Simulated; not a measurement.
Reactions of `[NH]=[Nb]([NH2])([OH])[F]`.

Isolated molecules relaxed with PBE0-D4/def2-TZVP; ΔE leaves out vibrations. CCSD(T)/CBS is the MP2 limit (def2-TZVPP, def2-QZVPP) plus CCSD(T) − MP2 in def2-TZVPP, frozen cores. This one scheme is used for every species. DFT in def2-TZVPP. def2 core potentials past Kr. For Ge, Nb outer-core shells are correlated without core-valence functions, which leaves a few kJ/mol of doubt a bond. Scalar relativity is left out up to krypton. One conformer a species, not always the lowest.

```csv
reaction,CCSD(T)/CBS(def2) (kJ/mol)
`[NH]=[Nb]([NH2])([OH])[F]` + HCl → `[NH]=[Nb]([NH2])([F])[Cl]` + H₂O,?
`[NH]=[Nb]([NH2])([OH])[F]` + H₂O → `[NH]=[Nb]([OH])([OH])[F]` + NH₃,?
`[NH]=[Nb]([NH2])([OH])[F]` + H₂O → `[NH]=[Nb]([NH2])([OH])[OH]` + H–F,39
`[NH]=[Nb]([NH2])([OH])[F]` + `C[BH][GeH3]` → `[CH3][Nb](=[NH])([NH2])[F]` + `O[BH][GeH3]`,9
`[NH]=[Nb]([NH2])([OH])[F]` + CH₄ → `[CH3][Nb](=[NH])([NH2])[F]` + H₂O,145
`[NH]=[Nb]([NH2])([OH])[F]` + `C[SiH](N)S` → `[NH]=[Nb]([NH2])([NH2])[OH]` + `C[SiH](F)S`,3
```

Problem. Fill in the missing values. (An estimate is asked.)

Solution. Computed: `[NH]=[Nb]([NH2])([OH])[F]` + HCl → `[NH]=[Nb]([NH2])([F])[Cl]` + H₂O: -39.7 kJ/mol; `[NH]=[Nb]([NH2])([OH])[F]` + H₂O → `[NH]=[Nb]([OH])([OH])[F]` + NH₃: -43.5 kJ/mol.

Largest T1 diagnostic: 0.021, for `[NH]=[Nb]([OH])([OH])[F]`.

Wall times of runs on species here (2 to 11 atoms): CCSD(T)/def2-QZVPP single point (5 runs), 0.75 to 10 s each on 2 threads; PBE0-D4/def2-TZVP vibrational analysis (14 runs), 0.8 s to 2.8 min each on 2 to 4 threads. They ran on various AMD EPYC, Arm Neoverse and Intel Xeon processors (where recorded). Some hosts were shared with other jobs. The program was a development build.
